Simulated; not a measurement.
Results of a calculation; reference values are marked as such.
Kinetic energies: the exact non-interacting value of the Kohn-Sham orbitals and orbital-free approximations, in hartree. Species: Ga2+ [Ar] 3d10 4s1; Be [He] 2s2; Si3+ [Ne] 3s1; Mc [Rn] 5f14 6d10 7s2 7p3. Code: a radial shooting solver on a logarithmic mesh with Libxc functionals. Model: non-relativistic Kohn-Sham, exchange-only B88, spin-polarised, spherical densities, point nucleus. Every spin shell is full or empty, so the densities are truly spherical. Functionals are evaluated on that one density, not self-consistently.

[
 {"functional": "exact", "Ga2+": "1922.56", "Be": "14.5664", "Si3+": "286.816", "Mc": "43584.2"},
 {"functional": "Thomas-Fermi", "Ga2+": "1802.1", "Be": "13.077", "Si3+": "265.16", "Mc": "41796"},
 {"functional": "von Weizsacker", "Ga2+": "938.71", "Be": "13.633", "Si3+": "183.11", "Mc": "13650"},
 {"functional": "TF + vW", "Ga2+": "2740.8", "Be": "26.709", "Si3+": "448.27", "Mc": "55446"},
 {"functional": "APBEK", "Ga2+": "1922.7", "Be": "14.586", "Si3+": "287.72", "Mc": "43604"},
 {"functional": "revAPBEK", "Ga2+": "1927.2", "Be": "14.707", "Si3+": "288.86", "Mc": "43654"},
 {"functional": "Perdew 92", "Ga2+": "1906.6", "Be": "14.594", "Si3+": "285.55", "Mc": "43316"},
 {"functional": "Thakkar", "Ga2+": "1912.2", "Be": "14.621", "Si3+": "286.90", "Mc": "43203"},
 {"functional": "Pearson", "Ga2+": "1898.4", "Be": "13.960", "Si3+": "281.91", "Mc": "43262"},
 {"functional": "LKT", "Ga2+": "2366.3", "Be": "22.486", "Si3+": "380.65", "Mc": "49638"},
 {"functional": "DePristo-Kress", "Ga2+": "1919.2", "Be": "14.370", "Si3+": "287.12", "Mc": "43494"},
 {"functional": "Ernzerhof", "Ga2+": "1913.7", "Be": "14.897", "Si3+": "287.68", "Mc": "43388"}
]

Cost: 4 timed runs behind this took 0.07 to 0.34 s of wall time each, on one thread (processor not recorded).
